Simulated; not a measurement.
Born–Oppenheimer molecular dynamics of GeH6OS (9 atoms, charge 0, multiplicity 1). It starts at the highest image of a converged band. Of that band: The profile has 2 maxima (images 2, 4) with wells between them (image 3): this band takes more than one step, which may be the mechanism or a detour left from its start path. A structure lower than the last end lies on the path between it and the top, so the climb from that side starts below the end, which may itself be a saddle point or a shallow side well. Neighbouring images differ by up to 2.0 eV, so the band resolves the path poorly. A vibrational analysis at the climbing image gives one clearly imaginary mode, 1205i cm⁻¹: a first-order saddle point.

Theory: RKS B3LYP-D4/def2-SVP.

```
ensemble                      : NVE (velocity Verlet)
time step                     : 0.5 fs
steps asked                   : 200
starting velocities drawn for : 300 K
seed                          : 11496
```

Frames 0.5 fs apart, positions in Å.

Velocities at 40 fs (Å/ps):

```
Ge 2.26 -8.56 1.04
H 24.46 48.78 80.90
H -41.57 17.73 -6.29
H 2.12 -31.61 29.79
O -2.23 10.03 -5.77
H -12.33 -23.03 -6.38
S -3.48 10.78 -4.47
H -9.34 24.91 -11.71
H 19.74 77.73 72.57
```

```xyz
9
Properties=species:S:1:pos:R:3 time_fs=40 energy_less_start_eV=-1.786 T=2275
Ge -0.064 -0.337 -0.022
H 0.911 1.496 3.492
H 0.977 0.442 -0.846
H -0.702 0.338 1.239
O -1.374 -0.948 -1.074
H -1.173 -1.902 -1.301
S 0.945 -2.357 1.009
H -0.278 -2.741 1.422
H 0.957 0.772 3.289
9
Properties=species:S:1:pos:R:3 time_fs=40.5 energy_less_start_eV=-1.764 T=2251
Ge -0.062 -0.341 -0.021
H 0.924 1.521 3.533
H 0.957 0.451 -0.849
H -0.701 0.322 1.253
O -1.375 -0.943 -1.077
H -1.180 -1.911 -1.304
S 0.944 -2.351 1.007
H -0.282 -2.729 1.416
H 0.967 0.811 3.325
9
Properties=species:S:1:pos:R:3 time_fs=41 energy_less_start_eV=-1.743 T=2229
Ge -0.061 -0.346 -0.021
H 0.936 1.547 3.574
H 0.936 0.460 -0.851
H -0.700 0.307 1.265
O -1.376 -0.939 -1.080
H -1.188 -1.917 -1.306
S 0.942 -2.346 1.004
H -0.288 -2.716 1.411
H 0.977 0.847 3.361
9
Properties=species:S:1:pos:R:3 time_fs=41.5 energy_less_start_eV=-1.737 T=2222
Ge -0.060 -0.350 -0.020
H 0.948 1.576 3.616
H 0.916 0.469 -0.854
H -0.697 0.291 1.276
O -1.377 -0.934 -1.083
H -1.196 -1.917 -1.307
S 0.940 -2.340 1.002
H -0.293 -2.704 1.405
H 0.987 0.882 3.396
9
Properties=species:S:1:pos:R:3 time_fs=42 energy_less_start_eV=-1.751 T=2238
Ge -0.059 -0.354 -0.019
H 0.960 1.608 3.658
H 0.897 0.478 -0.856
H -0.695 0.276 1.285
O -1.378 -0.930 -1.086
H -1.206 -1.912 -1.307
S 0.938 -2.334 0.999
H -0.299 -2.692 1.401
H 0.998 0.913 3.430
9
Properties=species:S:1:pos:R:3 time_fs=42.5 energy_less_start_eV=-1.781 T=2270
Ge -0.058 -0.359 -0.018
H 0.971 1.642 3.702
H 0.879 0.488 -0.859
H -0.691 0.261 1.292
O -1.379 -0.927 -1.089
H -1.217 -1.902 -1.306
S 0.936 -2.328 0.997
H -0.306 -2.680 1.396
H 1.008 0.942 3.463
9
Properties=species:S:1:pos:R:3 time_fs=43 energy_less_start_eV=-1.815 T=2306
Ge -0.057 -0.364 -0.018
H 0.983 1.677 3.746
H 0.862 0.498 -0.861
H -0.688 0.246 1.297
O -1.379 -0.923 -1.093
H -1.229 -1.887 -1.305
S 0.934 -2.322 0.994
H -0.312 -2.668 1.392
H 1.019 0.969 3.496
9
Properties=species:S:1:pos:R:3 time_fs=43.5 energy_less_start_eV=-1.838 T=2332
Ge -0.056 -0.368 -0.017
H 0.994 1.714 3.790
H 0.845 0.509 -0.863
H -0.684 0.232 1.300
O -1.380 -0.920 -1.096
H -1.241 -1.869 -1.302
S 0.932 -2.316 0.992
H -0.318 -2.656 1.388
H 1.030 0.996 3.528
9
Properties=species:S:1:pos:R:3 time_fs=44 energy_less_start_eV=-1.843 T=2336
Ge -0.054 -0.373 -0.016
H 1.006 1.750 3.834
H 0.830 0.520 -0.865
H -0.679 0.218 1.301
O -1.381 -0.917 -1.099
H -1.254 -1.850 -1.300
S 0.931 -2.310 0.989
H -0.325 -2.644 1.384
H 1.040 1.022 3.561
9
Properties=species:S:1:pos:R:3 time_fs=44.5 energy_less_start_eV=-1.827 T=2320
Ge -0.053 -0.377 -0.015
H 1.018 1.785 3.878
H 0.816 0.531 -0.867
H -0.674 0.204 1.301
O -1.381 -0.914 -1.102
H -1.267 -1.832 -1.298
S 0.929 -2.304 0.986
H -0.331 -2.632 1.381
H 1.051 1.050 3.594
9
Properties=species:S:1:pos:R:3 time_fs=45 energy_less_start_eV=-1.802 T=2293
Ge -0.052 -0.382 -0.014
H 1.029 1.818 3.921
H 0.804 0.543 -0.869
H -0.669 0.191 1.299
O -1.382 -0.911 -1.105
H -1.280 -1.816 -1.297
S 0.927 -2.298 0.983
H -0.336 -2.620 1.378
H 1.061 1.080 3.627
9
Properties=species:S:1:pos:R:3 time_fs=45.5 energy_less_start_eV=-1.782 T=2273
Ge -0.051 -0.387 -0.013
H 1.041 1.848 3.962
H 0.792 0.554 -0.871
H -0.664 0.178 1.296
O -1.382 -0.907 -1.108
H -1.292 -1.805 -1.297
S 0.925 -2.292 0.980
H -0.341 -2.608 1.375
H 1.072 1.112 3.662
```

Of the whole run (100 fs, mean temperature of the second half 1983 K): The conserved energy stayed within 0.32 meV per atom of its start (net change -0.024 meV per atom), so the integration is sound. The kinetic energy rose, since the run started high on the potential surface and went downhill. It ends in pieces (GeH4OS + H2), so much of that is their flight and rotation, not heat. A run of 0.1 ps of so small a system gives no equilibrium averages. The orbitals stay closed-shell, which can raise the energy where a bond breaks towards radicals; this wasn't checked here.

Time of the run: 7 min on 2 threads of Arm Neoverse V1 (shared host), peak memory 0.2 GiB.
